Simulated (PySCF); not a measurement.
Metal series MF3, each in one or more spin states. All species are isolated molecules in the gas phase. Multiplicities are imposed; where one is given, others were not computed.

These are TPSSh-D3(BJ)/def2-TZVP // TPSS-D3(BJ)/def2-SVP run with PySCF 2.14.0 values and carry that method's errors. 

```csv
species,mean distance from the central atom to its bonded neighbours (Å),coordination number,charge on the central atom (Mulliken) (e)
"M = Ti, multiplicity 2",___,3,1.41
"M = Fe, multiplicity 4 ([Fe(F)3] (excited quartet))",1.709,3,1.26
"M = Fe, multiplicity 6",1.764,___,1.41
"M = Zr, multiplicity 2 ([Zr(F)3])",1.914,___,1.39
"M = Pd, multiplicity 2",1.870,3,1.17
"M = Hf, multiplicity 2 ([Hf(F)3])",1.918,___,___
"M = Pt, multiplicity 2",1.886,3,1.02
```

**Question.** Complete the blanks.

**Answer.** 
- M = Ti, multiplicity 2, mean distance from the central atom to its bonded neighbours (Å): 1.763
- M = Fe, multiplicity 6, coordination number: 3
- M = Zr, multiplicity 2 ([Zr(F)3]), coordination number: 3
- M = Hf, multiplicity 2 ([Hf(F)3]), coordination number: 3
- M = Hf, multiplicity 2 ([Hf(F)3]), charge on the central atom (Mulliken) (e): 1.28
